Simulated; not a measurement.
```yaml
crystal:
  periodic: [false, false, false]
  atoms:
    - {symbol: Sn, position_ang: [-9.427029, -2.991336, 3.866390]}
    - {symbol: Sn, position_ang: [-9.506214, 3.559477, -2.896280]}
    - {symbol: Sn, position_ang: [-3.269785, -8.911313, 3.546810]}
    - {symbol: Sn, position_ang: [2.780909, -8.919275, -2.589218]}
    - {symbol: Sn, position_ang: [-3.215140, 3.360083, -8.762228]}
    - {symbol: Sn, position_ang: [2.809768, -2.711670, -8.715015]}
    - {symbol: Sn, position_ang: [-3.340623, -2.712464, -2.545153]}
    - {symbol: Sn, position_ang: [-3.424733, 3.437500, 3.516967]}
    - {symbol: Sn, position_ang: [2.832097, -2.760750, 3.563836]}
    - {symbol: Sn, position_ang: [2.840894, 3.451064, -2.537185]}
    - {symbol: Sn, position_ang: [-3.189982, -2.606999, 9.703545]}
    - {symbol: Sn, position_ang: [-3.538251, 9.521187, -2.768214]}
    - {symbol: Sn, position_ang: [3.106800, 9.432746, 3.985639]}
    - {symbol: Sn, position_ang: [9.000390, -2.736249, -2.590420]}
    - {symbol: Sn, position_ang: [9.103180, 3.279838, 3.536115]}
    - {symbol: Sn, position_ang: [-6.367993, -5.794998, 0.566939]}
    - {symbol: Sn, position_ang: [-6.341957, 0.358830, -5.691236]}
    - {symbol: Sn, position_ang: [-6.383778, 0.325245, 6.656934]}
    - {symbol: Sn, position_ang: [-6.490832, 6.434882, 0.369732]}
    - {symbol: Sn, position_ang: [-0.234367, -5.766150, -5.612043]}
    - {symbol: Sn, position_ang: [-0.216687, -11.995814, 0.511376]}
    - {symbol: Sn, position_ang: [-0.276020, -5.796649, 6.630783]}
    - {symbol: Sn, position_ang: [5.854676, -5.795480, 0.400542]}
    - {symbol: Sn, position_ang: [-0.184920, 0.319535, -11.856391]}
    - {symbol: Sn, position_ang: [-0.270366, 6.474907, -5.622737]}
    - {symbol: Sn, position_ang: [5.869760, 0.314476, -5.602127]}
    - {symbol: Sn, position_ang: [-0.247171, 0.367780, 0.526554]}
    - {symbol: Sn, position_ang: [-0.614230, 6.729271, 6.595611]}
    - {symbol: Sn, position_ang: [6.173024, 0.073686, 6.564631]}
    - {symbol: Sn, position_ang: [5.911881, 6.398387, 0.664374]}
    - {symbol: Sn, position_ang: [12.147646, 0.287238, 0.411488]}
    - {symbol: H, position_ang: [-10.892690, -5.056768, 5.915154]}
    - {symbol: H, position_ang: [-11.764406, -1.394080, 2.271814]}
    - {symbol: H, position_ang: [-11.040010, 5.575816, -4.942588]}
    - {symbol: H, position_ang: [-11.783487, 1.886376, -1.292998]}
    - {symbol: H, position_ang: [-5.174687, -10.770582, 5.445022]}
    - {symbol: H, position_ang: [4.669288, -10.759564, -4.519981]}
    - {symbol: H, position_ang: [-5.119344, 5.276713, -10.604026]}
    - {symbol: H, position_ang: [4.745339, -4.642834, -10.507030]}
    - {symbol: H, position_ang: [-4.949243, -4.356139, 11.813413]}
    - {symbol: H, position_ang: [-1.210258, -0.696054, 11.442829]}
    - {symbol: H, position_ang: [-5.497836, 11.136442, -4.807748]}
    - {symbol: H, position_ang: [-1.882934, 11.736137, -1.059720]}
    - {symbol: H, position_ang: [1.697018, 11.862101, 2.352797]}
    - {symbol: H, position_ang: [5.156475, 10.779846, 6.130667]}
    - {symbol: H, position_ang: [10.794194, -4.647167, -4.543400]}
    - {symbol: H, position_ang: [10.973218, 5.166687, 5.438902]}
    - {symbol: H, position_ang: [-8.241631, -7.669624, -1.345692]}
    - {symbol: H, position_ang: [-8.142115, -1.592546, -7.597996]}
    - {symbol: H, position_ang: [-8.261747, 2.216188, 8.547322]}
    - {symbol: H, position_ang: [-8.379006, 8.309993, 2.265562]}
    - {symbol: H, position_ang: [-2.170804, -7.603821, -7.501107]}
    - {symbol: H, position_ang: [-2.078421, -13.955892, -1.302980]}
    - {symbol: H, position_ang: [1.668218, -13.894600, 2.366236]}
    - {symbol: H, position_ang: [1.642805, -7.666735, 8.502722]}
    - {symbol: H, position_ang: [7.716651, -7.664550, 2.334178]}
    - {symbol: H, position_ang: [-2.046640, -1.526852, -13.785225]}
    - {symbol: H, position_ang: [1.686290, 2.161374, -13.780186]}
    - {symbol: H, position_ang: [1.641777, 8.357343, -7.489093]}
    - {symbol: H, position_ang: [7.723935, 2.241045, -7.485207]}
    - {symbol: H, position_ang: [0.779121, 5.027305, 8.990720]}
    - {symbol: H, position_ang: [-2.673856, 8.826434, 7.999866]}
    - {symbol: H, position_ang: [4.558433, 1.764281, 8.826127]}
    - {symbol: H, position_ang: [8.117147, -2.012688, 8.137877]}
    - {symbol: H, position_ang: [7.770365, 8.346636, -1.190031]}
    - {symbol: H, position_ang: [14.127645, -1.569068, 2.208975]}
    - {symbol: H, position_ang: [14.021491, 2.159562, -1.479231]}
basis:
  gaussian: {orbitals: def2-SVP, fitting: {mean_field: def2-universal-jkfit}}
total_charge: -1
magnetization: {spin_polarized: true, initial_magnetization: 1}
hamiltonian: {xc: {name: B97M-V}}
scf: {lower_state_search: off}
output: {forces: true}
```

```sh
$ dft run in.yaml --threads 11 --pin off --events-out ev --progress --plain --max-ram 174080MiB --backend cuda --devices 0, --max-vram 75GiB
```

It prints (some lines left out):

```
Functional definition: B97M-V
7406 factors; integrals over basis functions are off by at most 6.0e-1 eV
mean field evaluation 1: about -180992.0117 eV, gradient 9.3e1 eV
mean field evaluation 2: about -176396.5635 eV, gradient 4.0e2 eV
mean field evaluation 4: about -179567.2827 eV, gradient 2.1e2 eV
mean field evaluation 8: about -181201.2540 eV, gradient 3.5e1 eV
mean field evaluation 16: about -181233.8672 eV, gradient 1.4e0 eV
mean field evaluation 32: about -181235.3862 eV, gradient 2.8e-2 eV
mean field -181235.38763735 eV, -6660.2776499147 hartree, gradient 6.4e-6 eV, S^2 29.508434; 0 other end points of the search recorded, 0 dependent functions left out
reference -181235.38817695 eV, -6660.2776697447 hartree; 360, 359 occupied and 626, 627 virtual orbitals, 7406 factors
Total energy: -181235.38817695 eV, -6660.2776697447 hartree
Atom 0 force    -0.917584    -0.127728     0.096467 eV/Å
Atom 1 force    -0.914767     0.083144    -0.145055 eV/Å
Atom 2 force    -0.477898    -0.416065     0.449004 eV/Å
Atom 3 force     0.461740    -0.424102    -0.451408 eV/Å
Atom 4 force    -0.453923     0.464386    -0.379791 eV/Å
Atom 5 force     0.463675    -0.447594    -0.449439 eV/Å
Atom 6 force     0.046849     0.003412     0.001266 eV/Å
Atom 7 force    -0.035483     0.005712     0.021582 eV/Å
Atom 8 force     0.049447     0.017275     0.019473 eV/Å
Atom 9 force    -0.002565    -0.042044     0.004723 eV/Å
Atom 10 force     0.039541     0.045943     0.978644 eV/Å
Atom 11 force    -0.080978     0.913128    -0.112137 eV/Å
Atom 12 force     0.179150     1.018501     0.097026 eV/Å
Atom 13 force     0.442822    -0.479826    -0.467741 eV/Å
Atom 14 force     0.437598     0.450542     0.417700 eV/Å
Atom 15 force    -0.396283    -0.473949    -0.428420 eV/Å
Atom 16 force    -0.381090    -0.417789    -0.459993 eV/Å
Atom 17 force    -0.443985     0.437319     0.412635 eV/Å
Atom 18 force    -0.427324     0.415246     0.437636 eV/Å
Atom 19 force    -0.452929    -0.442948    -0.417464 eV/Å
Atom 20 force    -0.019191    -1.022955     0.023099 eV/Å
Atom 21 force     0.456216    -0.434918     0.496474 eV/Å
Atom 22 force     0.444839    -0.422833     0.452367 eV/Å
Atom 23 force    -0.009903     0.021015    -0.994959 eV/Å
Atom 24 force     0.401697     0.417049    -0.433229 eV/Å
Atom 25 force     0.425869     0.443961    -0.440352 eV/Å
Atom 26 force     0.002868    -0.004309    -0.065078 eV/Å
Atom 27 force    -0.181781     0.110608     0.966488 eV/Å
Atom 28 force     0.101199    -0.102874     0.891335 eV/Å
Atom 29 force     0.482024     0.454385    -0.425548 eV/Å
Atom 30 force     0.939611     0.003639    -0.021241 eV/Å
Atom 31 force     0.425461     0.600491    -0.564729 eV/Å
Atom 32 force     0.673297    -0.438591     0.460684 eV/Å
Atom 33 force     0.446938    -0.569014     0.592684 eV/Å
Atom 34 force     0.654049     0.477472    -0.442892 eV/Å
Atom 35 force     0.540260     0.542665    -0.546196 eV/Å
Atom 36 force    -0.542994     0.538009     0.544530 eV/Å
Atom 37 force     0.533609    -0.539613     0.534632 eV/Å
Atom 38 force    -0.553787     0.564376     0.524357 eV/Å
Atom 39 force     0.537275     0.509488    -0.630512 eV/Å
Atom 40 force    -0.567404    -0.582043    -0.515380 eV/Å
Atom 41 force     0.557785    -0.468356     0.580664 eV/Å
Atom 42 force    -0.460825    -0.633029    -0.480476 eV/Å
Atom 43 force     0.426245    -0.739926     0.502665 eV/Å
Atom 44 force    -0.628091    -0.409248    -0.650449 eV/Å
Atom 45 force    -0.525138     0.567583     0.571427 eV/Å
Atom 46 force    -0.540889    -0.557876    -0.545329 eV/Å
Atom 47 force     0.532736     0.540535     0.561624 eV/Å
Atom 48 force     0.509729     0.569599     0.539503 eV/Å
Atom 49 force     0.529281    -0.529415    -0.548346 eV/Å
Atom 50 force     0.532809    -0.528124    -0.535009 eV/Å
Atom 51 force     0.555283     0.534935     0.558155 eV/Å
Atom 52 force     0.573042     0.589698     0.538813 eV/Å
Atom 53 force    -0.567974     0.581432    -0.578294 eV/Å
Atom 54 force    -0.565418     0.547249    -0.555777 eV/Å
Atom 55 force    -0.541139     0.534125    -0.568833 eV/Å
Atom 56 force     0.574567     0.537877     0.580201 eV/Å
Atom 57 force    -0.553386    -0.566791     0.580790 eV/Å
Atom 58 force    -0.556540    -0.533377     0.520530 eV/Å
Atom 59 force    -0.540870    -0.540440     0.544898 eV/Å
Atom 60 force    -0.421930     0.471818    -0.704724 eV/Å
Atom 61 force     0.586171    -0.620142    -0.410900 eV/Å
Atom 62 force     0.428161    -0.477018    -0.638901 eV/Å
Atom 63 force    -0.558693     0.572163    -0.454612 eV/Å
Atom 64 force    -0.548367    -0.579434     0.525943 eV/Å
Atom 65 force    -0.572198     0.533763    -0.515493 eV/Å
Atom 66 force    -0.550517    -0.546171     0.550690 eV/Å
Dipole moment:     0.070143     0.160070    -0.397855 e Å
Checks for a lower state left out: stability, starts, cluster_reference, orbital_swaps, neighbouring_geometries, increment
```

In this input the coordinates are in bohr but typed as ångström. The calculation finished and met its thresholds. The result belongs to that input, not to the species as meant.

In the def2 sets Sn takes a core potential; there is no spin–orbit coupling. The highest occupied level of an anion often lies above zero with these methods, and sets without diffuse functions describe the outer electron poorly. The charge -1 doublet is spin-contaminated (final ⟨S²⟩ up to 29.51, 0.75 for a pure state).

Run time: the run behind this (67 atoms in its input) needed 81 s on one NVIDIA H100 GPU, with 11 threads of AMD EPYC 7R13. The host was shared, and the program was a development build.
